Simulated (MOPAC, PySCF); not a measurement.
C$_{2}$H$_{4}$BN, SMILES `N(C=C)=B` (B–N–C–C torsion 180°), neutral singlet in the gas phase. 

Cartesian coordinates (Å):
SMILES: B=NC=C
```xyz
8

B      2.0570    -0.0292    -0.6011
N      0.8523    -0.2199    -0.4184
C     -0.4758    -0.4694    -0.2259
C     -1.3661     0.4371     0.1515
H      3.1961     0.1533    -0.7734
H     -0.7802    -1.4958    -0.4060
H     -1.0818     1.4639     0.3353
H     -2.4014     0.1600     0.2827
```
Charge 0, multiplicity 1.

All levels are single points at this geometry (CAM-B3LYP-D3(BJ)/def2-TZVP); Pople sets use spherical d functions. Orbital energies aren't observables, and empty levels follow the basis.

CAM-B3LYP-D3(BJ)/def2-TZVP in PySCF gives HOMO (eV) = -8.12.

### Question
Estimate the HOMO (eV) from each of these levels: B3LYP/3-21G in PySCF; B3LYP/6-31G* in PySCF; AM1 in MOPAC; PM3 in MOPAC; PM7 in MOPAC.

### Answer

```tsv
level	HOMO (eV)
B3LYP/3-21G in PySCF	-6.47
B3LYP/6-31G* in PySCF	-6.33
AM1 in MOPAC	-9.20
PM3 in MOPAC	-10.20
PM7 in MOPAC	-9.92
```
